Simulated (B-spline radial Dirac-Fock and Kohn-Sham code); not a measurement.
# Photoionisation of bohrium ions at Ag Kα (22162.9 eV)

Model: a relativistic central-field model (Hartree-Slater potential of the initial state, Latter tail, multipole expansion of the photon field, Dirac-Fock thresholds). Program: a B-spline atomic structure program. Cross sections in kb; a dash marks an empty subshell or a threshold above the photon energy.

```csv
ion,configuration,total,3p1/2,3d5/2,6p1/2,6d3/2,7s
Bh,[Rn] 5f14 6d5 7s2,16.14,2.37,2.20,0.0372,0.00540,0.00384
Bh⁵⁺,[Rn] 5f14 6d2,16.13,2.37,2.20,0.0383,0.00308,–
Bh⁶⁺,[Rn] 5f14 6d1,16.13,2.37,2.20,0.0388,0.00173,–
```

Values without a named source are computed, but for edge energies of neutral atoms, which are taken from tables.
